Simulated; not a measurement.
```yaml
crystal:
  periodic: [false, false, false]
  atoms:
    - {symbol: Ti, position_ang: [-0.869280, 1.052334, 0.042483]}
    - {symbol: Se, position_ang: [-0.458923, -1.254731, -0.257054]}
    - {symbol: Se, position_ang: [1.328203, 0.202397, 0.214571]}
basis:
  gaussian: {orbitals: def2-TZVP, initial_orbitals: start.molden}
hamiltonian: {xc: pbe}
correlation: {method: rpa}
scf: {omitted_lower_state_checks: [starts]}
```

The file start.molden holds the orbitals of an earlier run on this structure, at another level or in another basis.

```sh
$ dft run in.yaml --threads 4 --pin off --events-out ev --progress --plain --max-ram 3916MiB
```

Shortened log:

```
Functional definition: PBE
1053 factors; integrals over basis functions are off by at most 7.9e-4 eV
mean field evaluation 1: about -153788.5546 eV, gradient 1.3e1 eV
mean field evaluation 2: about -153788.7865 eV, gradient 6.4e-1 eV
mean field evaluation 4: about -153788.7929 eV, gradient 3.7e-2 eV
mean field evaluation 8: about -153788.7930 eV, gradient 2.6e-6 eV
mean field -153788.79298537 eV, -5651.6339004245 hartree, gradient 1.0e-6 eV, S^2 0.000000; 0 other end points of the search recorded, 0 dependent functions left out; unrestricted orbitals would lower it
mean field evaluation 16: about -153692.1756 eV, gradient 4.3e0 eV
mean field evaluation 32: about -153693.6095 eV, gradient 3.1e-4 eV
23 core orbitals not correlated: weight in the atoms' cores, before any rotation towards them, 1.000 or more for the frozen orbitals, at most 0.000 for the correlated occupied ones
reference -153689.12748524 eV, -5647.9712608505 hartree; 22, 22 occupied and 96, 96 virtual orbitals, 1053 factors
Error: the energy between an occupied orbital and the lowest state that it is excited into in its spin channel is -0.1563 eV and must be positive: a state without a gap has no random-phase energy
```

Task: Can the result of this run be used?

Result: No. The run stopped with an error. The reference has no gap: an occupied orbital lies above an empty one, and the correlation energy can't be formed.

Run time: the run behind this (3 atoms in its input) lasted 8 s of wall time on 4 threads of Intel Xeon Platinum 8581C. The host was shared with other jobs. The program was a development build.
